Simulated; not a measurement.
One start relaxed at several levels (unnamed code in def2-TZVP with def2 ECPs; the program runs unrestricted): [Mo(O)F4]+, multiplicity 4.

```xyz
6

Mo     0.0966    -0.0428     0.0710
O      1.1535    -0.6799     1.1228
F     -1.1005     0.6509    -1.0587
F      0.0418     1.5649     0.7766
F      1.0340    -0.2849    -1.4137
F     -1.2254    -1.2081     0.5020
```
Charge +1, spin multiplicity 4.

Bonds are judged by distance (1.2 times the sum of covalent radii, 1.32 for bridging hydrogen, 1.5 where pieces are held stiffly; atoms across a flat four-ring of two O, N, S or halogen bridges, and doubly bridged s-block atoms, are not joined).

The multiplicity alone is fixed; the levels may sit in different spatial states.

```csv
level,first stationary point,lowering from it (kcal/mol),final structure,point group,F–Mo bonds (Å),Mo–O bonds (Å),lowest mode (cm⁻¹),"rough cost (core-s, shared machine)"
PBE,minimum,0.0,"same bonds, five-coordinate with largest angles of 177° and 130°, trans F/O",Cs,1.796 to 1.815,2.346,64,400
r2SCAN,minimum,0.0,"same bonds, five-coordinate with largest angles of 176° and 131°, trans F/O",Cs,1.782 to 1.799,2.347,66,800
B3LYP (VWN5),minimum,0.0,"same bonds, five-coordinate with largest angles of 177° and 130°, trans F/O",Cs,1.785 to 1.801,2.405,46,1000
PBE0,minimum,0.0,"same bonds, five-coordinate with largest angles of 177° and 130°, trans F/O",Cs,(withheld),(withheld),44,900
```

Task: Estimate the withheld PBE0 entries.

Result: 
- PBE0, F–Mo bonds (Å): 1.771 to 1.787
- PBE0, Mo–O bonds (Å): 2.382

At the end point <S²> = 3.76. Spin–orbit coupling is left out, which matters for heavy atoms.
PBE: At this level the state lies 57.8 kcal/mol above the end found at multiplicity 2.
r2SCAN: At this level the state lies 50.3 kcal/mol above the end found at multiplicity 2.
B3LYP (VWN5): At this level the state lies 40.2 kcal/mol above the end found at multiplicity 2.
PBE0: At this level the state lies 38.3 kcal/mol above the end found at multiplicity 2.
